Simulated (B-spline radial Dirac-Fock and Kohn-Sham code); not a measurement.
# What relativity does to the binding energies of At⁴⁸⁺

System: At⁴⁸⁺ in the configuration [Kr] 4d1.

Both columns are ΔSCF binding energies of the configuration average from an atomic code on a B-spline grid: non-relativistic Hartree-Fock with a point nucleus, and Dirac-Fock with a finite nucleus and the Coulomb interaction alone, averaged over the two j levels with weights 2j+1.

| shell | Hartree-Fock (eV) | Dirac-Fock (eV) | shift (eV) | shift (%) |
| --- | --- | --- | --- | --- |
| 1s | 88170.5 | 98775.6 | +10605.08 | +12.03 |
| 2s | 17151.0 | 20051.6 | +2900.57 | +16.91 |
| 2p | 16608.7 | 17608.6 | +999.94 | +6.02 |
| 3s | 5955.1 | 6727.4 | +772.32 | +12.97 |
| 3p | 5702.5 | 6008.0 | +305.43 | +5.36 |
| 3d | 5241.7 | 5233.8 | -7.95 | -0.15 |
| 4s | 2856.2 | 3122.9 | +266.64 | +9.34 |
| 4p | 2732.6 | 2844.3 | +111.76 | +4.09 |
| 4d | 2543.9 | 2553.2 | +9.36 | +0.37 |

Relativity binds 1s, 2s, 2p, 3s, 3p, 4s, 4p, 4d more strongly, among those listed most of all 2s in relative terms, and 3d more weakly, because the contracted s and p shells screen the nucleus better.

Values without a named source are computed, but for edge energies of neutral atoms, which are taken from tables.
